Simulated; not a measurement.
Results of a calculation; reference values are marked as such.
Species: Pb IV. Configuration: [Kr] 4d10 4f14 5s2 5p5.5 5d10 6s1 5f0.5 (fractional occupations, a model configuration). Level of theory: Dirac Kohn-Sham, LDA (Slater exchange, Perdew-Wang correlation), spin-unpolarised, spherical densities, point nucleus; open shells fill j = l - 1/2 first (a radial shooting solver on a logarithmic mesh with Libxc functionals).

Spin-orbit splittings of the eigenvalues, e(l+1/2) - e(l-1/2), with zeta = 2 splitting/(2l+1) and mean radii in bohr:

shell  occ.  splitting (eV)  zeta (eV)  <r> j=l-1/2  <r> j=l+1/2
2p        6            2188       1458      0.05489      0.06381
3p        6           488.0      325.3       0.1645       0.1808
3d       10           103.9      41.57       0.1570       0.1619
4p        6           119.7      79.82       0.3854       0.4202
4d       10           22.35      8.940       0.4247       0.4358
4f       14           5.042      1.441       0.4504       0.4567
5p      5.5           22.86      15.24       0.9076       0.9977
5d       10           2.788      1.115        1.234        1.274
5f      0.5         0.04081    0.01166        3.536        3.561
6p        0           3.044      2.029        2.352        2.570

Cost: the calculation behind this needed 0.18 s on one thread (processor not recorded).
